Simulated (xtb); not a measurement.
Intended: Cl2Hg, charge -1, doublet, geometry from GFN2-xTB (such geometries of metal compounds can be far from the true shape) (a state made from the parent by changing its charge; the spin is typed, not shown lowest), GFN2-xTB (xtb).

Here is a job for xtb.
```
$ xtb mol.xyz --gfn 2 --chrg -1 --uhf 1 --json

# file mol.xyz
3
Hg   -0.28663618    0.03504313   -0.28588197
Cl    2.45934715    0.35023145   -1.06391631
Cl   -1.11047102   -0.51514028    2.40924324
```

Output, abridged:

```
########################################################################
[ERROR] Program stopped due to fatal error
-2- reading geometry input 'mol.xyz' failed
-1- Error: Atom number missmatch in xyz file
 --> mol.xyz:1:1
  |
1 | 3
  | ^ found 2 atoms in input
  |
########################################################################
```

Question: Find the mistake and give the fix.

Answer: The XYZ file lacks its comment line. The program stops before any SCF cycle: `-1- Error: Atom number missmatch in xyz file`. Mend: add the second line.
```diff
 3
+
```
The mended run converges to -10.20771 Eh.
